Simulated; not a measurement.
Results of a calculation; reference values are marked as such.
The palladium ion Pd3+, configuration [Ar] 3d10 4s2 4p5.75 4d7 5p0.25 (fractional occupations, a model configuration). Level of theory: scalar-relativistic Kohn-Sham, SCAN, spin-polarised, spherical densities, finite nucleus; open shells are filled with parallel spins first (spin-orbit coupling, left out, can overturn this in heavy ions); meta-GGA in the generalised Kohn-Sham scheme; Fermi nuclear charge, rms radius 4.5318 fm (a radial shooting solver on a logarithmic mesh with Libxc functionals).

X-ray form factor f0, the Fourier transform of the density (f0(0) = 43):

sin(theta)/lambda (1/angstrom),f0 (electrons)
0.05,42.501
0.1,41.101
0.15,39.045
0.2,36.615
0.25,34.059
0.3,31.560
0.4,27.155
0.5,23.758
0.6,21.235
0.8,17.682
1,14.866
1.25,11.752
1.5,9.273
2,6.440

The run behind this needed 0.19 s (wall time) on one thread (processor not recorded).
